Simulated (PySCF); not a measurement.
H₆Al₂O₄, singlet, at the geometry of the source list; DF-TPSS/def2-SVP in PySCF.

PySCF was given this input:
```python
from pyscf import gto, scf, dft

mol = gto.Mole()
mol.atom = '''
    Al    1.266300   -0.061900   -0.022200
    Al   -1.271500    0.060800    0.027000
    H    -0.057300    1.227500    0.023900
    O     2.015800   -0.002900    1.430800
    H     2.377700    0.039300    2.300900
    O     1.953600    0.017400   -1.505100
    H     2.259000    0.035900   -2.398000
    H     0.053000   -1.223800   -0.006600
    O    -1.977700   -0.035400    1.499800
    H    -2.267600   -0.076500    2.397300
    O    -2.010000    0.016000   -1.432300
    H    -2.341300    0.003600   -2.315500
'''
mol.basis = 'def2-svp'
mol.charge = 0
mol.spin = 0
mol.verbose = 4
mol.build()

mf = dft.RKS(mol)
mf.xc = 'tpss'
mf.diis = False
mf.max_cycle = 100
mf = mf.density_fit(auxbasis='def2-universal-jkfit')
mf.kernel()
mf.analyze()
```

It wrote (shortened):

```
PySCF version 2.14.0

[INPUT] verbose = 4
[INPUT] num. atoms = 12
[INPUT] num. electrons = 64
[INPUT] charge = 0
[INPUT] spin (= nelec alpha-beta = 2S) = 0
[INPUT] symmetry False subgroup None
[INPUT] Mole.unit = angstrom
[INPUT] Symbol           X                Y                Z      unit          X                Y                Z       unit  Magmom
[...]
nuclear repulsion = 361.32857280772
number of shells = 58
number of NR pGTOs = 210
number of NR cGTOs = 122
basis = def2-svp
ecp = {}

******** <class 'pyscf.df.df_jk.DFRKS'> ********
method = DFRKS
initial guess = minao
damping factor = 0
level_shift factor = 0
DIIS disabled
SCF conv_tol = 1e-09
SCF conv_tol_grad = None
SCF max_cycles = 100
direct_scf = False
XC library pyscf.dft.libxc version 7.1.2
    S. Lehtola, C. Steigemann, M. J. T. Oliveira, and M. A. L. Marques,  SoftwareX 7, 1–5 (2018)
XC functionals = tpss
    J. Tao, J. P. Perdew, V. N. Staroverov, and G. E. Scuseria,  Phys. Rev. Lett. 91, 146401 (2003)
    J. P. Perdew, J. Tao, V. N. Staroverov, and G. E. Scuseria,  J. Chem. Phys. 120, 6898 (2004)
    J. Tao, J. P. Perdew, V. N. Staroverov, and G. E. Scuseria,  Phys. Rev. Lett. 91, 146401 (2003)
    J. P. Perdew, J. Tao, V. N. Staroverov, and G. E. Scuseria,  J. Chem. Phys. 120, 6898 (2004)
radial grids:
    Treutler-Ahlrichs [JCP 102, 346 (1995); DOI:10.1063/1.469408] (M4) radial grids

becke partition: Becke, JCP 88, 2547 (1988); DOI:10.1063/1.454033
pruning grids: <function nwchem_prune>
grids dens level: 3
symmetrized grids: False
atomic radii adjust function: <function treutler_atomic_radii_adjust>
small_rho_cutoff = 0
Set gradient conv threshold to 3.16228e-05
Initial guess from minao.
tot grids = 153536
init E= -789.614758635045
[...]
cycle= 1 E= -788.71218658501  delta_E= 0.903  |g|=  1.7  |ddm|= 3.59
[...]
cycle= 2 E= -786.862814258694  delta_E= 1.85  |g|= 3.39  |ddm|= 5.14
[...]
cycle= 3 E= -784.496939408002  delta_E= 2.37  |g|= 4.85  |ddm|= 6.64
[...]
cycle= 4 E= -766.75347909981  delta_E= 17.7  |g|= 7.15  |ddm|= 35.9
[...]
cycle= 5 E= -766.892122901196  delta_E= -0.139  |g|= 8.12  |ddm|= 36.7
[...]
cycle= 6 E= -724.559620799791  delta_E= 42.3  |g|= 9.58  |ddm|= 49.1
[...]
cycle= 7 E= -642.127991692931  delta_E= 82.4  |g|= 11.6  |ddm|= 51.5
[...]
cycle= 8 E= -690.939561949025  delta_E= -48.8  |g|= 9.41  |ddm|=   51
[...]
cycle= 9 E= -516.719073906334  delta_E=  174  |g|= 16.5  |ddm|= 53.4
[...]
cycle= 10 E= -537.815860725723  delta_E= -21.1  |g|= 13.6  |ddm|= 72.1
[...]
cycle= 11 E= -523.536737440143  delta_E= 14.3  |g|= 15.1  |ddm|= 89.6
[...]
cycle= 12 E= -529.86222503719  delta_E= -6.33  |g|= 15.5  |ddm|= 82.2
[...]
cycle= 13 E= -525.552072435433  delta_E= 4.31  |g|= 15.1  |ddm|= 82.1
[...]
cycle= 14 E= -527.475072896856  delta_E= -1.92  |g|= 15.3  |ddm|= 81.9
[...]
cycle= 15 E= -526.387770228772  delta_E= 1.09  |g|= 15.2  |ddm|= 81.6
[...]
cycle= 16 E= -526.900450678  delta_E= -0.513  |g|= 15.2  |ddm|= 81.7
[...]
cycle= 17 E= -526.662275287464  delta_E= 0.238  |g|= 15.2  |ddm|= 81.6
[...]
cycle= 18 E= -526.74831871448  delta_E= -0.086  |g|= 15.2  |ddm|= 81.7
[...]
cycle= 19 E= -526.741653700958  delta_E= 0.00667  |g|= 15.2  |ddm|= 81.7
[...]
cycle= 20 E= -526.706922026393  delta_E= 0.0347  |g|= 15.1  |ddm|= 81.7
[...]
cycle= 21 E= -526.76417359129  delta_E= -0.0573  |g|= 15.2  |ddm|= 81.7
[...]
cycle= 22 E= -526.69535065997  delta_E= 0.0688  |g|= 15.1  |ddm|= 81.7
[...]
cycle= 23 E= -526.770542865623  delta_E= -0.0752  |g|= 15.2  |ddm|= 81.7
[...]
cycle= 24 E= -526.692093598378  delta_E= 0.0784  |g|= 15.1  |ddm|= 81.7
[...]
cycle= 25 E= -526.772341251007  delta_E= -0.0802  |g|= 15.2  |ddm|= 81.7
[...]
cycle= 26 E= -526.691175210053  delta_E= 0.0812  |g|= 15.1  |ddm|= 81.7
[...]
cycle= 27 E= -526.772848773313  delta_E= -0.0817  |g|= 15.2  |ddm|= 81.7
[...]
cycle= 28 E= -526.690916131742  delta_E= 0.0819  |g|= 15.1  |ddm|= 81.7
[...]
cycle= 29 E= -526.772991979451  delta_E= -0.0821  |g|= 15.2  |ddm|= 81.7
[...]
cycle= 30 E= -526.690843036327  delta_E= 0.0821  |g|= 15.1  |ddm|= 81.7
[...]
cycle= 31 E= -526.773032385626  delta_E= -0.0822  |g|= 15.2  |ddm|= 81.7
[...]
cycle= 32 E= -526.690822412804  delta_E= 0.0822  |g|= 15.1  |ddm|= 81.7
[...]
cycle= 33 E= -526.773043786181  delta_E= -0.0822  |g|= 15.2  |ddm|= 81.7
[...]
cycle= 34 E= -526.690816593946  delta_E= 0.0822  |g|= 15.1  |ddm|= 81.7
[...]
cycle= 35 E= -526.773047002818  delta_E= -0.0822  |g|= 15.2  |ddm|= 81.7
[...]
cycle= 36 E= -526.690814952178  delta_E= 0.0822  |g|= 15.1  |ddm|= 81.7
[...]
cycle= 37 E= -526.773047910376  delta_E= -0.0822  |g|= 15.2  |ddm|= 81.7
[...]
cycle= 38 E= -526.690814488973  delta_E= 0.0822  |g|= 15.1  |ddm|= 81.7
[...]
cycle= 39 E= -526.773048166433  delta_E= -0.0822  |g|= 15.2  |ddm|= 81.7
[...]
cycle= 40 E= -526.690814358278  delta_E= 0.0822  |g|= 15.1  |ddm|= 81.7
[...]
cycle= 41 E= -526.773048238687  delta_E= -0.0822  |g|= 15.2  |ddm|= 81.7
[...]
cycle= 42 E= -526.690814321397  delta_E= 0.0822  |g|= 15.1  |ddm|= 81.7
[...]
cycle= 43 E= -526.773048259069  delta_E= -0.0822  |g|= 15.2  |ddm|= 81.7
[...]
cycle= 44 E= -526.690814310996  delta_E= 0.0822  |g|= 15.1  |ddm|= 81.7
[...]
cycle= 45 E= -526.773048264817  delta_E= -0.0822  |g|= 15.2  |ddm|= 81.7
[...]
cycle= 46 E= -526.690814308067  delta_E= 0.0822  |g|= 15.1  |ddm|= 81.7
[...]
cycle= 47 E= -526.773048266442  delta_E= -0.0822  |g|= 15.2  |ddm|= 81.7
[...]
cycle= 48 E= -526.690814307234  delta_E= 0.0822  |g|= 15.1  |ddm|= 81.7
[...]
cycle= 49 E= -526.773048266901  delta_E= -0.0822  |g|= 15.2  |ddm|= 81.7
[...]
cycle= 50 E= -526.690814306991  delta_E= 0.0822  |g|= 15.1  |ddm|= 81.7
[...]
cycle= 51 E= -526.773048267033  delta_E= -0.0822  |g|= 15.2  |ddm|= 81.7
[...]
cycle= 52 E= -526.690814306931  delta_E= 0.0822  |g|= 15.1  |ddm|= 81.7
[...]
cycle= 53 E= -526.77304826707  delta_E= -0.0822  |g|= 15.2  |ddm|= 81.7
[...]
cycle= 54 E= -526.690814306909  delta_E= 0.0822  |g|= 15.1  |ddm|= 81.7
[...]
cycle= 55 E= -526.773048267081  delta_E= -0.0822  |g|= 15.2  |ddm|= 81.7
[...]
cycle= 56 E= -526.690814306908  delta_E= 0.0822  |g|= 15.1  |ddm|= 81.7
[...]
cycle= 57 E= -526.773048267082  delta_E= -0.0822  |g|= 15.2  |ddm|= 81.7
[...]
cycle= 58 E= -526.690814306909  delta_E= 0.0822  |g|= 15.1  |ddm|= 81.7
[...]
cycle= 59 E= -526.773048267093  delta_E= -0.0822  |g|= 15.2  |ddm|= 81.7
[...]
cycle= 60 E= -526.690814306915  delta_E= 0.0822  |g|= 15.1  |ddm|= 81.7
[...]
cycle= 61 E= -526.773048267083  delta_E= -0.0822  |g|= 15.2  |ddm|= 81.7
[...]
cycle= 62 E= -526.690814306902  delta_E= 0.0822  |g|= 15.1  |ddm|= 81.7
[...]
cycle= 63 E= -526.773048267077  delta_E= -0.0822  |g|= 15.2  |ddm|= 81.7
[...]
cycle= 64 E= -526.690814306905  delta_E= 0.0822  |g|= 15.1  |ddm|= 81.7
[...]
cycle= 65 E= -526.773048267085  delta_E= -0.0822  |g|= 15.2  |ddm|= 81.7
[...]
cycle= 66 E= -526.690814306906  delta_E= 0.0822  |g|= 15.1  |ddm|= 81.7
[...]
cycle= 67 E= -526.77304826709  delta_E= -0.0822  |g|= 15.2  |ddm|= 81.7
[...]
cycle= 68 E= -526.690814306912  delta_E= 0.0822  |g|= 15.1  |ddm|= 81.7
[...]
cycle= 69 E= -526.77304826709  delta_E= -0.0822  |g|= 15.2  |ddm|= 81.7
[...]
cycle= 70 E= -526.690814306909  delta_E= 0.0822  |g|= 15.1  |ddm|= 81.7
[...]
cycle= 71 E= -526.773048267085  delta_E= -0.0822  |g|= 15.2  |ddm|= 81.7
[...]
cycle= 72 E= -526.690814306904  delta_E= 0.0822  |g|= 15.1  |ddm|= 81.7
[...]
cycle= 73 E= -526.773048267078  delta_E= -0.0822  |g|= 15.2  |ddm|= 81.7
[...]
cycle= 74 E= -526.690814306904  delta_E= 0.0822  |g|= 15.1  |ddm|= 81.7
[...]
cycle= 75 E= -526.773048267085  delta_E= -0.0822  |g|= 15.2  |ddm|= 81.7
[...]
cycle= 76 E= -526.690814306913  delta_E= 0.0822  |g|= 15.1  |ddm|= 81.7
[...]
cycle= 77 E= -526.773048267085  delta_E= -0.0822  |g|= 15.2  |ddm|= 81.7
[...]
cycle= 78 E= -526.690814306907  delta_E= 0.0822  |g|= 15.1  |ddm|= 81.7
[...]
cycle= 79 E= -526.773048267088  delta_E= -0.0822  |g|= 15.2  |ddm|= 81.7
[...]
cycle= 80 E= -526.690814306912  delta_E= 0.0822  |g|= 15.1  |ddm|= 81.7
[...]
cycle= 81 E= -526.773048267082  delta_E= -0.0822  |g|= 15.2  |ddm|= 81.7
[...]
cycle= 82 E= -526.690814306905  delta_E= 0.0822  |g|= 15.1  |ddm|= 81.7
[...]
cycle= 83 E= -526.773048267089  delta_E= -0.0822  |g|= 15.2  |ddm|= 81.7
[...]
cycle= 84 E= -526.690814306908  delta_E= 0.0822  |g|= 15.1  |ddm|= 81.7
[...]
cycle= 85 E= -526.773048267086  delta_E= -0.0822  |g|= 15.2  |ddm|= 81.7
[...]
cycle= 86 E= -526.690814306908  delta_E= 0.0822  |g|= 15.1  |ddm|= 81.7
[...]
cycle= 87 E= -526.77304826708  delta_E= -0.0822  |g|= 15.2  |ddm|= 81.7
[...]
cycle= 88 E= -526.690814306907  delta_E= 0.0822  |g|= 15.1  |ddm|= 81.7
[...]
cycle= 89 E= -526.773048267085  delta_E= -0.0822  |g|= 15.2  |ddm|= 81.7
[...]
cycle= 90 E= -526.690814306906  delta_E= 0.0822  |g|= 15.1  |ddm|= 81.7
[...]
cycle= 91 E= -526.773048267084  delta_E= -0.0822  |g|= 15.2  |ddm|= 81.7
[...]
cycle= 92 E= -526.690814306909  delta_E= 0.0822  |g|= 15.1  |ddm|= 81.7
[...]
cycle= 93 E= -526.773048267087  delta_E= -0.0822  |g|= 15.2  |ddm|= 81.7
[...]
cycle= 94 E= -526.690814306903  delta_E= 0.0822  |g|= 15.1  |ddm|= 81.7
[...]
cycle= 95 E= -526.773048267081  delta_E= -0.0822  |g|= 15.2  |ddm|= 81.7
[...]
cycle= 96 E= -526.690814306909  delta_E= 0.0822  |g|= 15.1  |ddm|= 81.7
[...]
cycle= 97 E= -526.773048267086  delta_E= -0.0822  |g|= 15.2  |ddm|= 81.7
[...]
cycle= 98 E= -526.690814306902  delta_E= 0.0822  |g|= 15.1  |ddm|= 81.7
[...]
cycle= 99 E= -526.773048267086  delta_E= -0.0822  |g|= 15.2  |ddm|= 81.7
[...]
cycle= 100 E= -526.690814306908  delta_E= 0.0822  |g|= 15.1  |ddm|= 81.7
SCF not converged.
SCF energy = -526.690814306908
**** SCF Summaries ****
Total Energy =                        -526.690814306908123
Nuclear Repulsion Energy =             361.328572807719922
One-electron Energy =                -1692.150979966620980
Two-electron Energy =                  804.131592851992991
Two-electron Coulomb Energy =          880.465503685921817
DFT Exchange-Correlation Energy =      -76.333910833928798
HOMO-LUMO gap [eV] =                     1.499462022441624
**** MO energy ****
[...]
 ** Mulliken pop on meta-lowdin orthogonal AOs  **
 ** Mulliken pop  **
 ** Mulliken atomic charges  **
charge of    0Al =    -10.94069
charge of    1Al =     10.88311
charge of    2H =      0.92054
charge of    3O =     -7.22161
charge of    4H =     -0.67558
charge of    5O =     -7.17328
charge of    6H =     -0.65502
charge of    7H =      0.88142
charge of    8O =      5.99251
charge of    9H =      0.99802
charge of   10O =      5.99250
charge of   11H =      0.99806
Dipole moment(X, Y, Z, Debye): -445.37635,  5.18353,  7.81478
```

Convergence was not reached.
